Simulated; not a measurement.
A geometry optimisation was started from the structure below. Ti(OH)4 (intended: bonds 4 H–O, 4 O–Ti), all coordinates scaled by 1.25.

```xyz
9

Ti     0.0250    -0.1135    -0.0531
O      1.7031    -0.4682    -1.3561
H      2.8661    -0.2236    -1.5100
O      0.6300     0.0630     2.0118
H      0.7079     1.0399     2.7084
O     -0.9095     1.7788    -0.5864
H     -1.5824     1.9425    -1.5702
O     -1.4694    -1.6806    -0.2590
H     -1.9708    -2.3381     0.6146
```
Charge 0, spin multiplicity 3.

Question: Describe the outcome of relaxing it with PBE0/def2-TZVP, unrestricted as run.

Answer: After 25 energy evaluations the energy has fallen by 154.7 kcal/mol and the intended bonds are there. Against the start: Newly counted as bonds: O2–H3 (1.20 → 0.96 Å), O4–H5 (1.20 → 0.95 Å), O6–H7 (1.20 → 0.96 Å), O8–H9 (1.20 → 0.95 Å). The end point (C1): minimum.

Final geometry:
Bond lengths (Å): Ti1–O2 2.020, Ti1–O4 1.799, Ti1–O6 2.017, Ti1–O8 1.807, O2–H3 0.964, O4–H5 0.952, O6–H7 0.964, O8–H9 0.953; angles (°): O2–Ti1–O4 113.2, O2–Ti1–O6 63.8, O2–Ti1–O8 114.1, O4–Ti1–O6 115.2, O4–Ti1–O8 124.0, O6–Ti1–O8 111.5, Ti1–O2–H3 116.9, Ti1–O4–H5 166.1, Ti1–O6–H7 116.3, Ti1–O8–H9 154.6.

At the end point <S²> = 2.01. The multiplicity was held at 3; other spin states were not run. Ti(OH)4 is a d0 Ti(IV) compound with a closed-shell singlet ground state, so this triplet is an excited state: the two long Ti–O bonds and the narrow O2–Ti1–O6 angle belong to it, not to the near-tetrahedral ground state. Bonds are judged by distance (1.2 times the sum of covalent radii, 1.32 for bridging hydrogen, 1.5 where pieces are held stiffly; atoms across a flat four-ring of two O, N, S or halogen bridges, and doubly bridged s-block atoms, are not joined).
